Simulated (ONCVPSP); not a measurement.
# Cf (Z = 98): one change to an ONCV potential, before and after

* Element: californium
* Generator: ONCVPSP 4.0.1
* Type: optimised norm-conserving Vanderbilt (ONCV)
* Functional: LDA (Perdew-Zunger)
* Relativity: scalar-relativistic
* Frozen core: [Xe] 4f14
* Valence charge: 30
* Reference configuration: 5d10 5f10 6s2 6p6 7s1.75 7p0.25
* Partial waves: 6s+7s: rc 1.90 bohr, ncon 4, nbas 7, qcut 4.7 1/bohr, 2 projectors; 6p+7p: rc 2.90 bohr, ncon 3, nbas 6, qcut 3.8 1/bohr, 2 projectors; 5d: rc 0.90 bohr, ncon 4, nbas 8, qcut 10 1/bohr, 2 projectors, debl 2.4 Ha; 5f: rc 0.95 bohr, ncon 4, nbas 9, qcut 12.7 1/bohr, 1 projector
* Local potential: polynomial inside 0.80 bohr (lpopt 4, dvloc0 0 Ha)
* Core correction: Teter function fitted to the true core (icmod 2), fcfact 0.35

In the d channel the program set the typed energies aside and used -4.665, 0.250 Ha.

Change: s: rc 1.44.

Cutoffs: the cutoffs (Ha) at which the residual kinetic energy of the hardest occupied pseudo-wave falls to 1 and 0.1 mHa per electron; they do not see the model core or the augmentation charge, which bear on the density cutoff. Errors are all-electron minus pseudo energies relative to the spin-unpolarised reference configuration.

What does the change do?

The potential gets neither clearly harder nor softer (80 Ha and 308 Ha → 80 Ha and 308 Ha); both files keep a bound ghost (p, s); of the 4 tests that both files solve, the error grows in 1 and shrinks in 0 by more than 15 % and 0.3 meV (median size 8.9 → 9.5 meV).

```tsv
quantity	base	changed
cutoff, loose	80 Ha	80 Ha
cutoff, tight	308 Ha	308 Ha
loose cutoff by channel	s 16 Ha, p 5.6 Ha, d 54 Ha, f 80 Ha	s 53 Ha, p 5.6 Ha, d 54 Ha, f 80 Ha
bound ghosts	s, p	s, p
GHOST(+) flags under 300 eV	none	none
error for 5d10 5f10 6s2 6p6 7s2 7p0, meV [ΔE -0.82 eV]	+0.7	+0.7
error for 5d10 5f10 6s2 6p6 7s1 7p0, meV [ΔE 6.04 eV]	-4.4	-4.5
error for 5d10 5f10 6s2 6p6 7s0 7p0, meV [ΔE 18.64 eV]	-13	-14
error for 5d9 5f10 6s2 6p6 7s2 7p0, meV [ΔE 132.76 eV]	-187	-237
p: phases at 2.95 bohr within 0.05 rad from the reference energy up to (Ha; the scan ends near 5)	3.1	3.1
d: phases at 0.91 bohr within 0.05 rad from the reference energy up to (Ha; the scan ends near 5)	to the end of the scan	to the end of the scan
f: phases at 0.96 bohr within 0.05 rad from the reference energy up to (Ha; the scan ends near 5)	to the end of the scan	to the end of the scan
rms error of d²Exc/dni dnj with the model core, mHa	1.06	0.78
```

 A true bound ghost makes a file unfit for plane-wave use even where its test errors are small: the radial tests pick states by their node count and pass the ghost by.

Cost: of two timed runs behind this, the shorter took 7.2 s of wall time and the longer 7.4 s, on one thread (processor not recorded).
